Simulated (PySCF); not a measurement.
Series: closo-carboranes with the two carbons farthest apart. Isolated molecules, 0 K electronic values unless said otherwise. Each species was relaxed from one start; no search for lower structures was made at this level.

The LUMO from two functionals at the same geometries (PBE0-D3(BJ)/def2-SVP), both in PySCF: PBE-D3(BJ)/def2-SVP and CAM-B3LYP-D3(BJ)/def2-SVP. 

```csv
species,PBE-D3(BJ)/def2-SVP (eV),CAM-B3LYP-D3(BJ)/def2-SVP (eV)
"closo-1,5-C2B3H5",-1.35,0.80
"closo-1,10-C2B8H10",-2.03,-0.03
"closo-1,12-C2B10H12",-0.97,1.05
```

Over these rows, drawn at random from the members with no instability flagged (it was tested for open shells, ions and some series alone), PBE minus CAM-B3LYP-D3(BJ): mean -2.05 eV, from -2.14 eV to -1.99 eV.
